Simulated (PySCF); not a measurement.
This PySCF input asks for the spin–spin couplings of `InChI=1S/C2HBrN2O/c3-2-4-1-5-6-2/h1H`; the geometry comes from GFN2-xTB.

```python
import basis_set_exchange as bse
import numpy as np
from pyscf import gto, dft
from pyscf.data import nist
from pyscf.prop import ssc

atoms = """
Br    2.738609   -0.379065   -0.104797
C     0.928553   -0.086262   -0.030043
N    -0.018986   -0.955677   -0.189370
C    -1.130529   -0.192234   -0.029849
N    -0.872915    1.057374    0.209602
O     0.481463    1.146363    0.213350
H    -2.122861   -0.585594   -0.095969
"""
names = {"Br": "pcSseg-1", "C": "pcJ-1", "N": "pcJ-1", "O": "pcJ-1", "H": "pcJ-1"}
basis = {el: gto.basis.parse(bse.get_basis(n, elements=[el], fmt="nwchem")) for el, n in names.items()}
mol = gto.M(atom=atoms, basis=basis, charge=0, verbose=0)
mf = dft.RKS(mol, xc="B3LYP")
mf.grids.level = 2
mf.grids.alignment = dft.numint.BLKSIZE   # the property module wants whole blocks of grid points
mf.conv_tol = 1e-9
mf.kernel()

sc = ssc.RKS(mf)
sc.with_fcsd = True   # Fermi contact and spin-dipole together
sc.max_cycle_cphf = 60
g = {"C": 1.4048236, "H": 5.58569468, "N": -0.566378, "O": -0.757516}   # nuclear g factors of 13C, 1H, 15N, 17O
sc.nuc_pair = [(i, j) for i in range(mol.natm) for j in range(i + 1, mol.natm)
               if mol.atom_pure_symbol(i) in g and mol.atom_pure_symbol(j) in g]
K = sc.kernel()
unit = nist.HARTREE2J / nist.PLANCK * (0.5 * nist.E_MASS / nist.PROTON_MASS) ** 2
for (i, j), k in zip(sc.nuc_pair, K):
    a, b = mol.atom_pure_symbol(i), mol.atom_pure_symbol(j)
    J = unit * g[a] * g[b] * np.trace(k) / 3
    if abs(J) >= 1:
        print("%s%d %s%d %8.1f Hz" % (a, i, b, j, J))
```

Task: What are the results?

Result: 
```
C1 N2      4.9 Hz
C1 C3      1.6 Hz
C1 N4      2.3 Hz
C1 O5     56.2 Hz
C1 H6     11.1 Hz
N2 C3      6.3 Hz
N2 O5     -4.4 Hz
N2 H6    -14.2 Hz
C3 N4      5.1 Hz
C3 O5      2.6 Hz
C3 H6    224.8 Hz
N4 O5    -44.5 Hz
N4 H6    -19.1 Hz
O5 H6     -4.4 Hz
```

These numbers come from an equivalent density-fitted implementation of the same equations, which agrees with the script to about 0.1 Hz, so last digits may differ.

Size and cost of the density-fitted run: 186 basis functions, 33 s wall time on 1 thread of an Arm Neoverse V1, shared host.
